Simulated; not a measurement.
Reactions of `BN=C`.

Calculated with an electronic-structure code (gas phase, PBE0-D4/def2-TZVP geometries, no zero-point term in ΔE). CCSD(T)/CBS is the MP2 limit (def2-TZVPP, def2-QZVPP) plus CCSD(T) − MP2 in def2-TZVPP, frozen cores. This one scheme is used for every species. Double bonds are as drawn, so ΔE can hold a change between cis and trans. For Br outer-core shells are correlated without core-valence functions, which leaves a few kJ/mol of doubt a bond. Scalar relativity is left out up to krypton. One conformer a species, not always the lowest. Close contacts that the SMILES don't draw, and that count in the energies: Br···B 2.66 Å in `B[SiH](F)Br`.

Q: Order these by ΔE at CCSD(T)/CBS, lowest first. (Best estimate.)
A. `BN=C` + `OB[SiH3]` → `BOB[SiH3]` + `C=N`
B. `BN=C` + `CC=N` → `BN=CC` + `C=N`
C. `BN=C` + `O[SiH](O)F` → `BO[SiH](O)F` + `C=N`
D. `BN=C` + `B/C(O)=C(/O)[SiH3]` → `B/C(O)=C(/B)[SiH3]` + `C=NO`
E. `BN=C` + `C=C[SiH](F)Br` → `B[SiH](F)Br` + `C=CN=C`
F. `BN=C` + H₂O → `BO` + `C=N`

A: F (-0.23 eV), C (-0.13 eV), B (-0.02 eV), A (+0.10 eV), E (+1.88 eV), D (+2.27 eV).

Largest T1 diagnostic: 0.016, for `BN=C`.

Wall times of runs on species here: PBE0-D4/def2-TZVP vibrational analysis (14 runs), 0.8 s to 2.3 min each. They ran on 2 to 4 threads of various AMD EPYC and Arm Neoverse processors (where recorded), plus one NVIDIA H100 GPU for one of the runs. Some shared hosts and GPUs; development build.
